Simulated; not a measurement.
`BC[SiH2]F` + HI → `F[SiH2]I` + `BC`  (ligand exchange at the Si–C bond)

Program: an electronic-structure code. Geometries: PBE0-D4/def2-TZVP. ΔE: electronic, gas phase. CCSD(T)/CBS is the MP2 limit (def2-TZVPP, def2-QZVPP) plus CCSD(T) − MP2 in def2-TZVPP, frozen cores. This one scheme is used for every species. Functionals use def2-TZVPP. B3LYP here is the variant with VWN-RPA as its local correlation; programs differ in this. Elements past krypton have def2 core potentials. For I outer-core shells are correlated without core-valence functions, which leaves a few kJ/mol of doubt a bond. Each species was taken in one conformer, which may not be the lowest.

| level | ΔE (kcal/mol) |
| --- | --- |
| B3LYP-D4 | -15.8 |
| BHLYP-D4 | -16.6 |
| PBE-QIDH | -16.3 |
| B3LYP | -16.2 |
| CAM-B3LYP | -15.2 |
| MP2/def2-SVP | -14.4 |
| CCSD(T)/def2-SVP | -13.3 |
| CCSD/CBS(def2) | -16.3 |

Problem. What does CCSD(T)/CBS give? (Best estimate.)

Solution. The calculation gave: -16.2 kcal/mol. The listed levels differ from it by 0.4, -0.4, -0.1, 0.0, 1.0, 1.8, 2.9, -0.1 kcal/mol.

Largest T1 diagnostic among the species: 0.011.

In def2-TZVPP, CCSD(T) changes the Hartree–Fock value by +3.3 kcal/mol (the triples alone add +0.2 kcal/mol) and MP2 changes it by +1.5 kcal/mol. At CCSD(T), def2-SVP lies +2.8 kcal/mol from the extrapolated value and def2-TZVPP +1.9 kcal/mol. Leaving LDA and LC-ωPBE aside and taking each functional with its dispersion term where it has one, the values, not all of them listed here, spread over 1.7 kcal/mol, from BHLYP-D4 to B97M-V. LDA lies +1.9 kcal/mol from PBE without D4.

CCSD(T)/CBS has its own doubt, a few kJ/mol and more with outer-core shells, so smaller differences from it don't rank the levels.

Wall-clock times of runs on species here (2 to 10 atoms): CCSD(T)/def2-SVP single point (4 runs), 0.35 to 3.1 s each; LC-wPBE/def2-TZVPP single point (2 runs), 1.5 to 2.6 s each; CCSD(T)/def2-TZVPP single point (4 runs), 0.8 to 85 s each; PBE0-D4/def2-TZVP vibrational analysis (4 runs), 3.6 s to 1.7 min each. They ran on 2 threads of Arm Neoverse V2 (where recorded). Some hosts were shared, so the times are rough. The program was a development build.
